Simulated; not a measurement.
The structure below was handed to an optimiser as a first guess. CuH, multiplicity 1.

```xyz
2

Cu     0.0123    -0.0352    -0.8325
H     -0.0123     0.0352     0.8325
```
Charge 0, spin multiplicity 1.

The numbers are results of PBE/def2-TZVP, unrestricted as run, not measurements.

After 5 energy evaluations the energy has fallen by 4.11 kcal/mol and the intended bonds are there. The end point (C∞v): minimum.

Final geometry:
```xyz
2

Cu     0.0109    -0.0312    -0.7374
H     -0.0109     0.0312     0.7374
```

No other multiplicity that converged ends lower. At the end point <S²> = 0.00. Bonds are judged by distance (1.2 times the sum of covalent radii, 1.32 for bridging hydrogen, 1.5 where pieces are held stiffly; atoms across a flat four-ring of two O, N, S or halogen bridges, and doubly bridged s-block atoms, are not joined).
